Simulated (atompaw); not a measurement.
## LDA (PW92) PAW (atompaw) dataset for Os, scalar-relativistic all-electron reference.

The input file (atompaw 4.2.0.5):

```
Os 76
LDA-PW scalarrelativistic loggrid 2001 logderivrange -9 5 351
6 6 5 4 0 0
6 0 1.75
6 1 0
5 2 6
0 0 0
c
c
c
c
v
v
c
c
c
v
v
c
c
v
c
2
2.50 2.20 2.20 2.30
n
n
y
-0.05
n
bloechl besselshape
bessel
PWSCFOUT
UPFDX 0.0125d0 UPFXMIN -7.d0 UPFZMESH 76.d0
END
```

Command:

```bash
atompaw < Os.input > Os.log
```

Output (summary file):

```
[... start of the log left out ...]

 Radial integration grid is logarithmic
 r0 =   9.0108695E-05 h =   6.8482608E-03   n =      2001 rmax =   8.0000000E+01

 Scalar relativistic calculation

 SCatom converged in   4 iterations
   nz     =  76.00
   delta  =       9.769520303398E-15

 Valence Electron Orbital energies:
  n  l      occupancy      energy
   5  0      2.0000000E+00 -6.8908796E+00
   6  0      1.7500000E+00 -5.9361002E-01
   5  1      6.0000000E+00 -3.8938150E+00
   6  1      0.0000000E+00 -2.0354025E-01
   5  2      6.0000000E+00 -6.1359053E-01

 Total energy
   Total                    :   -34487.90104183839867
   Valence                  :     -812.83494448499187

 PAW parameters:
       lmax =            2
         rc =    2.5012028522012519
        irc =         1495
   rc_shape =    2.2111181458640043
    rc_vloc =    2.2111181458640043
    rc_core =    2.3038682118163556

iter nodes cp cpmin cpmax 999 1 2.9168626E+01 8.4380487E+00 3.0143451E+01
iter nodes del 999 1 36.257273392268146
bsolv iter cp 1000 29.290352309900246
iter nodes cp cpmin cpmax 1000 1 2.9290352E+01 8.4380487E+00 3.0143451E+01
iter nodes del 1000 1 30.717409617208013
terminating projector 1000
```

The run stopped because the iteration for the Blöchl projector did not settle.

The run took about 15 s on one core of a shared server CPU.
